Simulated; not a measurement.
Values are calculated unless marked as measured or tabulated.
Bk37+, configuration [Kr] 4d10 4f14 (the NIST ground configuration).

Code: a radial shooting solver on a logarithmic mesh with Libxc functionals. Model: scalar-relativistic Kohn-Sham, BLYP, spin-polarised, spherical densities, finite nucleus; Fermi nuclear charge, rms radius 5.82 fm (estimated from 0.836 A^(1/3) + 0.57 fm).

Energy parts (eV):
| part | energy |
|---|---|
| total | -853456.64 |
| kinetic | 1029438.41 |
| electron-nucleus | -2106231.66 |
| Hartree | 236209.16 |
| exchange-correlation | -12872.55 |

Orbitals (lengths in bohr, moments of r in powers of bohr; <r^-3> diverges for s and p1/2; r(max) is where P^2 peaks):
| orbital | occ. | eigenvalue (eV) | <r> | <1/r> | r(max) | <r^-3> |
|---|---|---|---|---|---|---|
| 1s | 2 | -133324.8 | 0.01260 | 135.3 | 0.007360 | - |
| 2s | 2 | -26444.22 | 0.05282 | 31.94 | 0.04443 | - |
| 2p | 6 | -21779.11 | 0.04996 | 25.87 | 0.03855 | 59780 |
| 3s | 2 | -7672.823 | 0.1362 | 11.74 | 0.1261 | - |
| 3p | 6 | -6391.521 | 0.1416 | 10.05 | 0.1301 | 14880 |
| 3d | 10 | -5371.548 | 0.1290 | 9.265 | 0.1065 | 1574 |
| 4s | 2 | -2853.552 | 0.2907 | 5.196 | 0.2786 | - |
| 4p | 6 | -2429.120 | 0.3135 | 4.530 | 0.2994 | 4155 |
| 4d | 10 | -2036.219 | 0.3211 | 4.120 | 0.3005 | 411.4 |
| 4f | 14 | -1636.827 | 0.3069 | 3.813 | 0.2556 | 96.70 |

The highest occupied level is 4f at -1636.8 eV. Summed over all electrons, <r^2> = 3.959 bohr^2, which gives a Langevin (diamagnetic) susceptibility term of -3.14 x 10^-6 cm^3/mol. For comparison, the ionisation energy in NIST's Atomic Spectra Database is 1550 eV (theoretical). In exact Kohn-Sham theory the highest level is minus the ionisation energy, but local and semilocal functionals leave it too shallow, through self-interaction and a potential that decays too fast; potentials with the right tail come closer. The density falls to 0.001 e/bohr^3 at r = 1.02 bohr. The electron density at the nucleus is 1.053e+07 e/bohr^3 (large components only).

Beside tabulated values, note that scalar-relativistic runs lack spin-orbit coupling.

Time and hardware: the calculation behind this needed 0.23 s of wall time on one thread (processor not recorded).
